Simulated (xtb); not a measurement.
F4Te, triplet, at a GFN2-xTB geometry (a higher spin typed on purpose: for a closed-shell molecule this is an excited state), atoms displaced at random by about 0.06 Å a coordinate; GFN2-xTB in xtb.

This input is right and runs as meant.

The xtb input:
```
$ xtb mol.xyz --gfn 2 --chrg 0 --uhf 2 --ohess --json

# file mol.xyz
5

Te    -0.09503885    -0.01827724     0.03183342
F     -0.24063075     1.83439345     0.95058379
F      0.20103559    -1.39128853    -1.10956103
F     -0.45186474    -1.41993983     1.50330778
F      0.44241290     1.16511252    -1.53983304
```

It converges to -21.99418 Eh.

Edit:
```diff
-$ xtb mol.xyz --gfn 2 --chrg 0 --uhf 2 --ohess --json
+$ xtb mol.xyz --gfn 2 --chrg 0 --uhf 2 --ohess --gnf2 --json
```

Question: What happens when this is run?

Answer: An option is misspelt. The program ignores the option; the run is otherwise unchanged.

Edit:
```diff
-$ xtb mol.xyz --gfn 2 --chrg 0 --uhf 2 --ohess --json
+$ xtb mol.xyz --gfn 3 --chrg 0 --uhf 2 --ohess --json
```

Question: What does the program do after this edit?

Answer: --gfn 3 names no method. The program accepts it and gives the same energy as the correct input, -21.99418 Eh, so here the slip does no harm.

Edit:
```diff
-$ xtb mol.xyz --gfn 2 --chrg 0 --uhf 2 --ohess --json
+$ xtb mol.xyz --gfn 2 --chrg 0 --uhf 2 --ohess --iterations 3 --json
```

Question: Predict the outcome of the edited job.

Answer: --iterations 3 is too few SCF cycles. The run doesn't converge: `-1- scf: Self consistent charge iterator did not converge`.
